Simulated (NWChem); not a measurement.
|  | SMILES | formula | geometry optimised at |
|---|---|---|---|
| A | [Pb]([SH])[SH] | PbH2S2, singlet | PBE0/def2-SVP |
| B | C/C=C\C | C4H8 | B3LYP/6-31G* (spherical d) |
| C | [CH3][La]([CH3])[F] | C2H6FLa | PBE0/def2-SVP |
| D | [CH3][Al]([Cl])[SH] | CH4AlClS | PBE0/def2-SVP |

Task: Rank by dipole moment, lowest first, as NWChem gives it at r2SCAN/def2-SVP; def2 core potentials past Kr. Flexible species stand in one conformer each, which need not be the lowest.

Result: B (0.27 D), D (2.81 D), A (3.16 D), C (4.96 D)
